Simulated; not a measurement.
One start relaxed at several levels (unnamed code in cc-pVDZ; correlated levels with the program's default frozen cores; the program runs unrestricted): [NH3]+, start shape: trigonal planar.

```xyz
4

N      0.0000     0.0000     0.0000
H      1.0212     0.0000     0.0000
H     -0.5106     0.8844     0.0000
H     -0.5106    -0.8844     0.0000
```
Charge +1, spin multiplicity 2.

FCI started from a stationary point reached with frozen-core CCSD(T)/cc-pVDZ. Bonds are judged by distance (1.2 times the sum of covalent radii, 1.32 for bridging hydrogen, 1.5 where pieces are held stiffly; atoms across a flat four-ring of two O, N, S or halogen bridges, and doubly bridged s-block atoms, are not joined).

The multiplicity alone is fixed; the levels may sit in different spatial states.

```tsv
level	first stationary point	lowering from it (kcal/mol)	final structure	point group	N–H bonds (Å)	lowest mode (cm⁻¹)	rough cost (core-s, shared machine)
HF	minimum	0.0	same bonds, trigonal planar	D3h	1.018	845	2
PBE	minimum	0.0	same bonds, trigonal planar	D3h	1.041	810	4
MP2	minimum	0.0	same bonds, trigonal planar	D3h	1.030	810	3
CCSD(T)	minimum	0.0	same bonds, trigonal planar	D3h	1.034	819	10
FCI	minimum	0.0	same bonds, trigonal planar	D3h	1.034	818	9000 (from a pre-relaxed start)
```

HF: At the end point <S²> = 0.76.
PBE: At the end point <S²> = 0.75.
MP2, CCSD(T): At the end point <S²> of the reference = 0.76.
FCI: Full CI is exact only within this basis and frozen core, and gives the lowest state of the symmetry of its starting determinant.
